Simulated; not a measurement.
Values are calculated unless marked as measured or tabulated.
Task: Isoelectronic series with 70 electrons, all held in the configuration [Xe] 4f14 5d2, which need not be the ground one along the series. Level of theory: scalar-relativistic Kohn-Sham, SCAN, spin-unpolarised, spherical densities, finite nucleus; meta-GGA in the generalised Kohn-Sham scheme; Fermi nuclear charge, rms radius of each element as measured or else 0.836 A^(1/3) + 0.57 fm (a radial shooting solver on a logarithmic mesh with Libxc functionals). Total energies (hartree) and orbital eigenvalues (eV):

| ion | E (hartree) | 5d | 5p | 5s | 4f |
|---|---|---|---|---|---|
| Np23+ | -28557.1228 | -575.4350 | -705.5854 | -825.1802 | -926.8405 |
| Mt39+ | -42849.6327 | -1358.932 | -1588.458 | -1860.704 | -2145.176 |
| Ts47+ | -51687.6564 | -1862.842 | -2157.089 | -2563.615 | -2918.587 |

Estimate the row of Md31+.

Result: E (hartree) -35201.1532; 5d -929.8323; 5p -1105.461; 5s -1287.081; 4f -1480.814.

Timing: 4 timed runs behind this took 0.14 to 0.15 s of wall time each, on one thread (processor not recorded).
